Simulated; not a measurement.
One change: `C[N](C)[Cd][SH]` becomes `C[N](C)[Mg][SH]`.

PBE0-D4/def2-TZVP geometries, multiplicity 1. Each molecule was computed in one conformer, which needn't be the lowest.

Elements past krypton have def2 core potentials.

```tsv
property	`C[N](C)[Cd][SH]`
HOMO energy (PBE/def2-TZVPP) / eV	-4.61
size of the dipole moment (PBE/def2-TZVPP) / D	1.33
HOMO energy (B3LYP/def2-TZVPP) / eV	-5.61
LUMO energy (B3LYP/def2-TZVPP) / eV	-1.25
LUMO energy (ωB97M-V/def2-TZVPP) / eV	0.69
LUMO energy (PBE0/def2-TZVPP) / eV	-0.96
```

Q: What does the change do to each property? (Best estimate.)

A: The calculation gave: 
```tsv
property	`C[N](C)[Mg][SH]`	shift
HOMO energy (PBE/def2-TZVPP) / eV	-4.41	0.20
size of the dipole moment (PBE/def2-TZVPP) / D	1.31	-0.02
HOMO energy (B3LYP/def2-TZVPP) / eV	-5.44	0.17
LUMO energy (B3LYP/def2-TZVPP) / eV	-1.43	-0.18
LUMO energy (ωB97M-V/def2-TZVPP) / eV	0.16	-0.53
LUMO energy (PBE0/def2-TZVPP) / eV	-1.17	-0.21
```

With PBE0 the HOMO rises by 0.17 eV and the LUMO falls by 0.21 eV, so the gap narrows by about 0.38 eV. PBE moves the HOMO by 0.20 eV and ωB97M-V by 0.13 eV. Dipoles are sizes alone; their direction can turn.

B3LYP here is the variant with VWN-RPA as its local correlation; programs differ in this.

Positive LUMOs are unbound, so they and the gaps depend on the basis.

Wall-clock times of runs on species here (12 atoms): PBE0-D4/def2-TZVPP single point (2 runs), 2.7 to 3.3 s each on 2 to 4 threads, plus one NVIDIA H100 GPU for one of the runs; PBE0-D4/def2-TZVP vibrational analysis, 2.7 min on 4 threads. The processor was AMD EPYC 7R13 (where recorded). Some hosts and some GPUs were shared, and the program was a development build.
